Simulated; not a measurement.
No XCVII, 6 electrons, occupied as [He] 2s2 2p2 (the NIST ground configuration). All-electron calculation, non-relativistic Kohn-Sham, LB94 model potential, spin-polarised, spherical densities, point nucleus; open shells are filled with parallel spins first (spin-orbit coupling, left out, can overturn this in heavy ions); relativity is left out, which matters for an element this heavy. Program: a radial shooting solver on a logarithmic mesh with Libxc functionals.

Normalised radial functions P(r) = r R(r), r in bohr:

```
   r/bohr * 1s down, o 2s up, + 2s down (the largest magnitude, 7.4, reaches the edge; | marks zero, & curves that meet)
0.0005973                             |&  *
0.0007966                             | &   *
 0.001054                             | &    *
 0.001406                             |  &     *
 0.001875                             |   &       *
 0.002501                             |    &         *
 0.003336                             |     &           *
 0.004449                             |      &             *
 0.005886                             |       &               *
 0.007851                             |       &                 *
  0.01047                             |      &                   *
  0.01397                             |    &                   *
  0.01863                             |&                   *
  0.02465                        &    |              *
  0.03287                  &          |        *
  0.04384              &              |   *
  0.05848             &               |*
  0.07799                 &           *
   0.1032                       &     *
   0.1376                           & *
   0.1836                             &
```

1s down: eigenvalue -137140 eV, 0 radial nodes, <r> = 0.0148 bohr, 90 % of the charge inside 0.0262 bohr. 2s up: eigenvalue -33083 eV, 1 radial node at r = 0.0198 bohr, <r> = 0.0601 bohr, 90 % of the charge inside 0.0915 bohr. 2s down: eigenvalue -32980 eV, 1 radial node at r = 0.0197 bohr, <r> = 0.0601 bohr, 90 % of the charge inside 0.0916 bohr.

The calculation behind this took 0.06 s of wall time on one thread (processor not recorded).
